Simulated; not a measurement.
`BB(C)C[SiH3]` + `NB[SeH]` → `[SiH3]NB[SeH]` + `BB(C)C`  (ligand exchange at the Si–C bond)

Calculated with an electronic-structure code (gas phase, PBE0-D4/def2-TZVP geometries, no zero-point term in ΔE). CCSD(T)/CBS adds triple-zeta CCSD(T) − MP2 to the extrapolated MP2 energy (def2 sets, frozen cores). DFT in def2-TZVPP. B3LYP here is the variant with VWN-RPA as its local correlation; programs differ in this. For Se outer-core shells are correlated without core-valence functions, which leaves a few kJ/mol of doubt a bond. Scalar relativity is left out up to krypton. One conformer a species, not always the lowest.

| level | ΔE (kcal/mol) | difference from CCSD(T)/CBS |
| --- | --- | --- |
| PBE0-D4 | -6.0 | 1.6 |
| B3LYP-D4 | -7.8 | -0.2 |
| ωB97M-V | -7.1 | 0.5 |
| B2PLYP | -8.5 | -0.9 |
| B3LYP | -8.7 | -1.1 |
| HF/def2-TZVPP | -11.0 | -3.4 |
| SCS-MP2/def2-TZVPP | -8.5 | -0.9 |
| CCSD(T)/def2-TZVPP | -7.6 | 0.0 |
| MP2/def2-QZVPP | -7.7 | -0.1 |
| HF/CBS(def2) | -11.2 | -3.6 |
| CCSD(T)/CBS | -7.6 | 0 |

Largest T1 diagnostic among the species: 0.011.

The D4 term adds +0.8 kcal/mol with B3LYP and +0.5 kcal/mol with PBE0; it sums over pairs of atoms, weighted by their polarisabilities, and B3LYP, whose exchange is more repulsive, gets the larger term. In def2-TZVPP, CCSD(T) changes the Hartree–Fock value by +3.4 kcal/mol (the triples alone add +0.5 kcal/mol) and MP2 changes it by +3.4 kcal/mol.

CCSD(T)/CBS has its own doubt, a few kJ/mol and more with outer-core shells, so smaller differences from it don't rank the levels.

Wall-clock times of runs on species here (7 to 15 atoms): PBE0-D4/def2-TZVPP single point (4 runs), 1.9 to 3.8 s each on 2 to 4 threads; B97M-V/def2-TZVPP single point (2 runs), 7.5 to 9.5 s each on 2 threads; MP2/def2-QZVPP single point (4 runs), 15 to 31 s each on 2 to 4 threads; CCSD(T)/def2-TZVPP single point (4 runs), 42 s to 5.7 min each on 2 to 4 threads. They ran on various AMD EPYC and Arm Neoverse processors. The hosts were shared with other jobs. The program was a development build.
